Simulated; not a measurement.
The gradient vanishes at this geometry of Hf(OH)4 (point group C1).

```xyz
9

Hf    -0.0573    -0.0001    -0.0518
O     -0.2165    -0.0769     1.8940
H     -0.6916     0.2389     2.6700
O      1.8428     0.0147    -0.5058
H      2.7364    -0.0197    -0.1476
O     -0.9601     1.5872    -0.7507
H     -0.8624     2.4010    -1.2564
O     -0.9321    -1.5590    -0.8562
H     -0.8590    -2.5092    -0.9957
```
Charge 0, spin multiplicity 1.

**Question.** Is this stationary point a minimum or a saddle point for PBE/def2-TZVP with def2 ECPs, restricted as run? Give the evidence from the Hessian.

**Answer.** Minimum. Modes (cm⁻¹): 78, 83, 135, 148, 150, 170, 182, 204, 217, 273, 281, 307, 315, 637, 644, 645, 673, 3846, 3848, 3849, 3853. Spin–orbit coupling is left out, which matters for heavy atoms.
